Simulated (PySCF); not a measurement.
H$_{2}$BBrO$_{2}$ (SMILES OB(O)Br), singlet, geometry from GFN2-xTB.

Input for PySCF:
```python
from pyscf import gto, scf, dft, solvent

mol = gto.M(
    atom='''
B     0.63016015    0.69553097   -0.00673031
Br   -0.65351999   -0.70845424    0.00049872
O     0.31611294    1.77672235   -0.72296485
H     0.94539192    2.49728478   -0.74279122
O     1.78376744    0.59968450    0.67095821
H     1.97796385   -0.19029600    1.17504071
''',
    basis='6-31g*',
    verbose=3,
)

mf = dft.RKS(mol)
mf.xc = 'b3lyp'
mf.kernel()
```

**Question.** Estimate the dipole moment that B3LYP/6-31G* run with PySCF returns for this input.

**Answer.** 2.49 D

**Question.** Estimate the HOMO energy that B3LYP/6-31G* returns for this input.

**Answer.** -7.85 eV

**Question.** What is the computed Mulliken (on the basis functions themselves) charges in atom order (B3LYP/6-31G*)?

**Answer.** B1 0.47, Br2 -0.24, O3 -0.53, H4 0.42, O5 -0.55, H6 0.43

**Question.** What is the computed HOMO-LUMO gap (B3LYP/6-31G*)?

**Answer.** 9.11 eV

**Question.** What is the computed nuclear repulsion energy (B3LYP/6-31G*)?

**Answer.** 226.5148 Eh

**Question.** What is the computed total energy (B3LYP/6-31G*)?

**Answer.** -2750.5068 Eh
